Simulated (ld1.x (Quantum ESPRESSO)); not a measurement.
**Building the TM potential for Dy (PBE, scalar-relativistic).**

```json
{
  "Element": "dysprosium",
  "Generator": "ld1.x (Quantum ESPRESSO) 7.5",
  "Type": "norm-conserving Troullier–Martins (Kleinman–Bylander form)",
  "Functional": "PBE",
  "Relativity": "scalar-relativistic",
  "Frozen core": "[Kr]",
  "Valence charge": "30",
  "Reference configuration": "4d10 4f10 5s2 5p6 5d0 6s0.5 6p0 (charge +1.5)",
  "Partial waves": "5s (bound): rc 1.90 bohr; 4d (bound): rc 0.80 bohr; 4f (bound): rc 1.20 bohr; 5p (bound): rc 1.90 bohr",
  "Local potential": "the p channel",
  "Core correction": "none"
}
```

Occupied shells without a wave of their own: 6s. They enter only through the test configuration that unscreens the potential.

All-electron outer shells of the reference configuration (PBE, scalar-relativistic, ld1.x):

```tsv
shell	level (eV)	outermost node (bohr)	outermost maximum (bohr)
4s	-403.45	0.28	0.50
4p	-301.64	0.28	0.51
4d	-163.07	0.26	0.53
5s	-59.10	0.63	1.16
5p	-35.49	0.67	1.33
4f	-13.18	–	0.54
6s	-11.65	1.56	3.15
5d	-10.11	0.76	1.96
6p	-7.82	1.88	4.00
```

Q: Does the generator finish with these settings?

A: No. ld1.x (Quantum ESPRESSO) 7.5 stopped with "run_pseudo: Errors in PS-KS equation": the pseudo-atom solver did not find the valence states with the expected number of nodes, which is the usual sign of a ghost state. Before that it printed "Warning: n=2, l=0 expected 1 nodes, found 2".

The run behind this lasted 0.56 s of wall time on one thread (processor not recorded).
